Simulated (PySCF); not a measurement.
[La(OCH3)2]+ relaxed at several levels

Computed with PySCF 2.14.0, PBE0, def2-SVP on the ligands, density fitting, scalar-relativistic core potentials, no spin-orbit coupling, vacuum. Each row is relaxed at its own level from the same template. Distances are means of the shortest metal–ligand contacts, charges and spins Mulliken's; removal energies are rigid, with the ligand's formal charge and no counterpoise, so too large; for an anion taken off a cation in vacuum most of it is the attraction of opposite charges, and multiply charged cations can part far more cheaply with an electron moved from ligand to metal. lcecp potentials hold a fixed number of 4f electrons in the core, out of states, spins and gaps.

```csv
level,basis on the metal,point group,M–OCH3 (Å),charge on M (e),HOMO–LUMO gap (eV),removal of one OCH3 (eV),"strongest infrared band, degenerate modes summed (cm⁻¹)",unstable modes (below −25 cm⁻¹)
PBE0,lcecp-1-SVP with ECP46,C2v,2.068,1.50,–,15.54,–,2 (soft)
```

Task: What does the calculation give for PBE0, def2-SVP with ECP46?

Result: point group: C2v, M–OCH3 (Å): 2.090, charge on M (e): 1.41, HOMO–LUMO gap (eV): 5.47, removal of one OCH3 (eV): 15.46, strongest infrared band, degenerate modes summed (cm⁻¹): 1159, unstable modes (below −25 cm⁻¹): 0 (lowest -21 cm⁻¹, within noise).
```xyz
11

La    0.0000    0.0000   -1.0838
O     1.6862    0.0000    0.1504
C     2.6464    0.0000    1.1742
H     3.6626    0.0000    0.7476
H     2.5357    0.8931    1.8105
H     2.5357   -0.8931    1.8105
O    -1.6862    0.0000    0.1504
C    -2.6464    0.0000    1.1742
H    -3.6626    0.0000    0.7476
H    -2.5357   -0.8931    1.8105
H    -2.5357    0.8931    1.8105
```

Members with unstable modes aren't minima as they stand: saddle points kept by symmetry or, where the modes are soft, flat surfaces and noise. One start shape was tried for each, so a minimum needn't be the lowest isomer.

Cost: 8 timed runs behind this (inputs of 11 atoms) took 0.8 s to 1.9 min of wall time each (median 45 s), on 2 threads of Arm Neoverse V2. The hosts were shared with other jobs.
